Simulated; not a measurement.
Results at the PBE0-D4/def2-TZVP geometry: HOMO energy (ωB97M-V/def2-TZVPP) -8.07 eV; zero-point energy (PBE0-D4/def2-TZVP) 240.6 kJ/mol; size of the dipole moment (PBE/def2-TZVPP) 1.11 D.

Which molecule gave them?
A. `C/C=C1\N[SiH2]1`
B. `C#CC(=O)[SiH3]`
C. `CC([SiH3])=C=N`
D. `ClC1C[CH2][AlH][O]1`

A. The others give `C#CC(=O)[SiH3]`: -9.85, 137.2, 2.66; `ClC1C[CH2][AlH][O]1`: -10.17, 224.1, 3.31; `CC([SiH3])=C=N`: -8.85, 232.6, 1.52.

Wall times of runs on species here: PBE0-D4/def2-TZVP vibrational analysis (4 runs), 71 s to 3 min each. They ran on 2 to 4 threads of various Arm Neoverse and Intel Xeon processors (where recorded). Some shared hosts; development build.
